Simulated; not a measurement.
## Reading a saddle point

A first-order saddle point of C₃H₁₀Cl₃Si₂, doublet, PBE0-D4/def2-TZVP, with one imaginary mode of 562i cm⁻¹:

H1  (1.050, -0.102, 1.030)
Si2  (-0.129, -0.197, -0.583)
C3  (0.687, 0.703, -2.008)
C4  (-1.611, 0.738, 0.073)
C5  (-0.556, -1.969, -1.014)
Si6  (1.389, 0.389, 2.528)
Cl7  (1.226, 2.434, 2.509)
Cl8  (3.200, -0.109, 3.354)
Cl9  (-0.099, -0.353, 3.729)
H10  (1.572, 0.169, -2.361)
H11  (-0.007, 0.798, -2.850)
H12  (0.993, 1.709, -1.711)
H13  (-2.392, 0.812, -0.691)
H14  (-1.335, 1.752, 0.371)
H15  (-2.038, 0.236, 0.945)
H16  (0.324, -2.518, -1.354)
H17  (-0.973, -2.493, -0.151)
H18  (-1.302, -1.999, -1.817)
(Å)

Program: an electronic-structure code. Basis: def2-TZVPP and def2-QZVPP. Cores are frozen in the correlated methods; orbitals are unrestricted. Extrapolation: Hartree–Fock as exp(−7.88 √X), correlation as X^−2.97.

Which contacts change along the imaginary mode, and what lies on either side? (A judgement: the text doesn't fix the answer.)

By the calculation: The step is SiCl₃ ([Cl][Si]([Cl])[Cl]) + C₃H₁₀Si (C[SiH](C)C) → C₃H₉Si ([CH3][Si]([CH3])[CH3]) + SiHCl₃ ([Cl][SiH]([Cl])[Cl]), with the molecules in contact on both sides. Shortening one way: H1–Si6; lengthening the same way: H1–Si2.
```tsv
pair	one side (Å)	saddle (Å)	other side (Å)
H1–Si6	2.26	1.61	1.48
H1–Si2	1.52	2.00	2.78
```

Which side is lower, and how far does the saddle lie above each? (An estimate is asked for; the value comes from the calculation.)

By the calculation: The side with H1–Si2 short is lower by 0.101 eV; the saddle lies 0.399 eV above it and 0.298 eV above the other (CCSD(T) at an estimated basis limit (MP2 extrapolated from triple and quadruple zeta, plus CCSD(T) − MP2 in triple zeta); electronic energies).

No T1 diagnostic of these runs exceeds 0.012. ⟨S²⟩ of the unrestricted Hartree–Fock references: 0.75 to 0.77 (a pure state has 0.75).

Radical steps of this kind take place in plasma deposition and etching.

Labels in which every atom is bracketed show which atoms are joined, not bond orders.

For scale, one of the runs: CCSD(T)/def2-TZVPP, 443 basis functions, launched by `dft run in.yaml --threads 11 --pin off --events-out ev --progress --plain --max-ram 174080MiB --backend cuda --devices 0, --max-vram 75GiB`. Hardware: 11 CPU threads of an AMD EPYC 7R13 and one NVIDIA H100, shared host. Wall time 61 s; peak host memory 1.2 GiB.
